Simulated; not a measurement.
C18H28N⁺, a doped nanocrystal cut from the lattice of diamond (N on an inner site). The state is a triplet with charge 1. Geometry PBE-D4/def2-SVP, that of the charge +1 singlet; atoms count from 1.

| atom | x (Å) | y (Å) | z (Å) |
| --- | --- | --- | --- |
| C1 | 0.478 | -0.592 | -1.357 |
| C2 | 2.584 | 0.315 | 1.495 |
| C3 | -1.685 | -1.844 | -1.660 |
| C4 | 0.411 | -0.916 | 1.186 |
| C5 | -1.433 | 0.485 | -2.592 |
| C6 | 0.661 | 1.381 | 0.270 |
| C7 | -1.545 | 0.128 | -0.102 |
| C8 | 0.529 | 1.044 | 2.761 |
| C9 | -0.154 | -1.973 | -1.588 |
| C10 | 0.096 | 0.343 | -2.513 |
| C11 | -2.069 | -0.902 | -2.819 |
| C12 | 1.938 | -1.059 | 1.250 |
| C13 | 2.189 | 1.242 | 0.333 |
| N14 | 0.001 | 0.000 | -0.001 |
| C15 | 2.063 | 0.901 | 2.823 |
| C16 | -2.180 | -1.251 | -0.331 |
| C17 | -0.104 | -0.335 | 2.511 |
| C18 | -1.929 | 1.065 | -1.256 |
| C19 | 0.147 | 1.968 | 1.592 |
| H20 | 1.574 | -0.682 | -1.285 |
| H21 | 3.687 | 0.210 | 1.532 |
| H22 | -2.138 | -2.844 | -1.816 |
| H23 | -0.055 | -1.896 | 0.993 |
| H24 | -1.704 | 1.169 | -3.421 |
| H25 | 0.373 | 2.030 | -0.573 |
| H26 | -1.882 | 0.549 | 0.858 |
| H27 | 0.146 | 1.465 | 3.712 |
| H28 | 0.252 | -2.354 | -2.547 |
| H29 | 0.159 | -2.707 | -0.819 |
| H30 | 0.495 | -0.115 | -3.441 |
| H31 | 0.594 | 1.330 | -2.431 |
| H32 | -1.725 | -1.325 | -3.785 |
| H33 | -3.173 | -0.809 | -2.885 |
| H34 | 2.348 | -1.546 | 0.342 |
| H35 | 2.161 | -1.752 | 2.087 |
| H36 | 2.614 | 0.893 | -0.629 |
| H37 | 2.598 | 2.261 | 0.488 |
| H38 | 2.351 | 0.244 | 3.669 |
| H39 | 2.531 | 1.889 | 3.014 |
| H40 | -1.995 | -1.939 | 0.519 |
| H41 | -3.278 | -1.098 | -0.356 |
| H42 | 0.187 | -1.049 | 3.308 |
| H43 | -1.211 | -0.290 | 2.541 |
| H44 | -1.555 | 2.096 | -1.095 |
| H45 | -3.035 | 1.144 | -1.250 |
| H46 | 0.625 | 2.962 | 1.709 |
| H47 | -0.943 | 2.164 | 1.563 |

Single mean-field runs in def2-TZVP are fitted with def2-universal-jkfit. At PBE0-D4/def2-TZVP a singlet of charge 1 lies 7.69 eV below the triplet at the same geometry.

(1) Estimate the Mulliken populations of the heavy atoms from the PBE0/def2-TZVP orbitals of the program.

(2) Where does the spin sit?

(3) And the Mayer bond orders between bonded heavy atoms (over 0.3)?

Results:

(1) 
| atom | charge (e) | spin (α − β) |
| --- | --- | --- |
| C1 | -0.08 | 0.05 |
| C2 | 0.06 | 0.09 |
| C3 | 0.06 | 0.09 |
| C4 | -0.08 | 0.05 |
| C5 | 0.06 | 0.09 |
| C6 | -0.08 | 0.05 |
| C7 | -0.08 | 0.05 |
| C8 | 0.06 | 0.09 |
| C9 | -0.18 | -0.14 |
| C10 | -0.17 | -0.15 |
| C11 | -0.26 | 0.01 |
| C12 | -0.18 | -0.14 |
| C13 | -0.18 | -0.15 |
| N14 | 0.24 | 0.01 |
| C15 | -0.27 | 0.01 |
| C16 | -0.17 | -0.15 |
| C17 | -0.17 | -0.15 |
| C18 | -0.18 | -0.14 |
| C19 | -0.18 | -0.14 |
Mulliken values and Mayer orders depend strongly on the basis.

(2) Summed by element: C -0.57, N 0.01, H 2.56, of 2 unpaired in all. Largest on single atoms: H25 0.16, H23 0.16, H20 0.16.

(3) C1–C9 0.98 (1.54 Å); C1–C10 1.00 (1.54 Å); C1–N14 0.85 (1.55 Å); C2–C12 1.00 (1.54 Å); C2–C13 0.99 (1.54 Å); C2–C15 0.97 (1.54 Å); C3–C9 1.00 (1.54 Å); C3–C11 0.97 (1.54 Å); C3–C16 0.99 (1.54 Å); C4–C12 0.99 (1.54 Å); C4–N14 0.84 (1.55 Å); C4–C17 0.99 (1.54 Å); C5–C10 0.99 (1.54 Å); C5–C11 0.97 (1.54 Å); C5–C18 1.00 (1.54 Å); C6–C13 1.00 (1.54 Å); C6–N14 0.85 (1.55 Å); C6–C19 0.98 (1.54 Å); C7–N14 0.85 (1.55 Å); C7–C16 0.99 (1.54 Å); C7–C18 0.98 (1.54 Å); C8–C15 0.97 (1.54 Å); C8–C17 0.99 (1.54 Å); C8–C19 1.00 (1.54 Å).
